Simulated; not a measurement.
All-electron atom: the calcium ion Ca4+ in [Ne] 3s2 3p4.

Calculated with a radial shooting solver on a logarithmic mesh with Libxc functionals: non-relativistic Kohn-Sham, PBE, spin-polarised, spherical densities, point nucleus; open shells are filled with parallel spins first.

Energy parts (hartree):
| part | energy |
|---|---|
| total | -672.34566 |
| kinetic | 671.77006 |
| electron-nucleus | -1559.74017 |
| Hartree | 249.87338 |
| exchange-correlation | -34.24892 |

Orbitals (lengths in bohr, moments of r in powers of bohr; <r^-3> diverges for s and p1/2; r(max) is where P^2 peaks; r(90%) holds 90 % of the orbital's charge):
| orbital | occ. | eigenvalue (hartree) | r(90%) | r(max) | <r^-3> |
|---|---|---|---|---|---|
| 1s up | 1 | -146.5553 | 0.138 | 0.05081 | - |
| 1s down | 1 | -146.5310 | 0.138 | 0.05081 | - |
| 2s up | 1 | -17.21311 | 0.570 | 0.3018 | - |
| 2s down | 1 | -17.19254 | 0.569 | 0.3019 | - |
| 2p up | 3 | -14.42761 | 0.540 | 0.2470 | 184.1 |
| 2p down | 3 | -14.39753 | 0.540 | 0.2473 | 183.9 |
| 3s up | 1 | -3.61646 | 1.62 | 0.9740 | - |
| 3s down | 1 | -3.49419 | 1.64 | 0.9747 | - |
| 3p up | 3 | -2.89332 | 1.75 | 1.005 | 23.22 |
| 3p down | 1 | -2.77599 | 1.77 | 1.007 | 22.97 |

The highest occupied level is 3p down at -75.538 eV. Spin moment in Bohr magnetons: 2. Virial ratio -V/T = 2.00086. The electron density at the nucleus is 5332 e/bohr^3.

Timing: the calculation behind this took 0.13 s of wall time on one thread (processor not recorded).
